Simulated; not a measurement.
Correlation energies from several functionals, in hartree. Species: Al+ [Ne] 3s2; Cs [Xe] 6s1; Cd+ [Kr] 4d10 5s1; Ho39+ [Ar] 3d10; Am [Rn] 5f7 7s2. Calculated with a radial shooting solver on a logarithmic mesh with Libxc functionals: non-relativistic Kohn-Sham, exchange-only B88, spin-polarised, spherical densities, point nucleus. Every spin shell is full or empty, so the densities are truly spherical. Functionals are evaluated on that one density, not self-consistently.

functional       Al+       Cs      Cd+    Ho39+       Am
PW92        -0.93031  -5.2559  -4.5053  -3.5090  -10.014
VWN5        -0.93471  -5.2783  -4.5253  -3.5211  -10.053
PZ          -0.92790  -5.2566  -4.5027  -3.5202  -10.018
Wigner      -0.61564  -2.9006  -2.5016  -1.5580  -5.0408
Chachiyo    -0.91300  -5.1886  -4.4451  -3.4860  -9.9023
LYP         -0.48143  -2.7790  -2.3915  -1.5554  -5.1554
AM05        -0.83705  -4.9023  -4.1954  -3.2645  -9.4680
OP (B88)    -0.46305  -2.6979  -2.3238  -1.5674  -5.0617
TPSS        -0.42656  -2.9539  -2.5080  -1.6460  -5.9669
r2SCAN      -0.42926  -2.9700  -2.5180  -1.6333  -6.0508
B95         -0.49456  -3.6112  -3.0480  -2.3120  -7.4528
Tao-Mo      -0.38197  -2.8548  -2.4211  -1.5843  -5.8524

Run times: 5 timed runs behind this took 0.17 to 0.49 s of wall time each (median 0.31 s), on one thread (processor not recorded).
